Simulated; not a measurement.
C5H5Ga, triplet, geometry from GFN2-xTB of the parent state (such geometries of metal compounds can be far from the true shape); PBE0/STO-3G run with an electronic-structure code.

Here is a job for the program.
Input:
```yaml
crystal:
  periodic: [false, false, false]
  atoms:
    - {symbol: Ga, position_ang: [0.82046811, 0.07834816, -0.84393474]}
    - {symbol: C, position_ang: [-0.22664510, -1.09131291, 1.11797043]}
    - {symbol: C, position_ang: [-1.23694331, -0.96981387, 0.14704436]}
    - {symbol: C, position_ang: [-1.52780411, 0.39740014, -0.00880099]}
    - {symbol: C, position_ang: [-0.69726776, 1.12088583, 0.86580735]}
    - {symbol: C, position_ang: [0.10689274, 0.20081057, 1.56219039]}
    - {symbol: H, position_ang: [0.14049946, -2.01641121, 1.53457804]}
    - {symbol: H, position_ang: [-1.77666302, -1.78585216, -0.30787105]}
    - {symbol: H, position_ang: [-2.32860640, 0.80860100, -0.60360638]}
    - {symbol: H, position_ang: [-0.75256370, 2.18150219, 1.05606823]}
    - {symbol: H, position_ang: [0.77342765, 0.43554862, 2.37753887]}
basis:
  gaussian:
    orbitals: STO-3G
hamiltonian:
  xc: pbe0
magnetization: {spin_polarized: true, initial_magnetization: 2}
```

The log (banner, timings and long lists left out):

```
Functional definition: PBE0
602 factors; integrals over basis functions are off by at most 4.9e-5 eV
mean field evaluation 1: about -55766.9787 eV, gradient 1.1e2 eV
mean field evaluation 2: about -56748.2457 eV, gradient 8.7e1 eV
mean field evaluation 4: about -56928.2652 eV, gradient 3.5e1 eV
mean field evaluation 8: about -56950.2205 eV, gradient 7.5e0 eV
mean field evaluation 16: about -56950.9328 eV, gradient 2.8e-1 eV
mean field evaluation 32: about -56950.9413 eV, gradient 4.2e-5 eV
mean field evaluation 64: about -56950.9413 eV, gradient 9.0e-3 eV
mean field evaluation 96: about -56950.9311 eV, gradient 6.0e-1 eV
mean field evaluation 128: about -56950.7712 eV, gradient 2.0e0 eV
mean field -56950.94131573 eV, -2092.9084906188 hartree, gradient 1.6e-6 eV, S^2 2.003680; 7 other end points of the search recorded, 0 dependent functions left out
reference -56950.94133617 eV, -2092.9084913698 hartree; 34, 32 occupied and 14, 16 virtual orbitals, 602 factors
Total energy: -56950.94133617 eV, -2092.9084913698 hartree
```
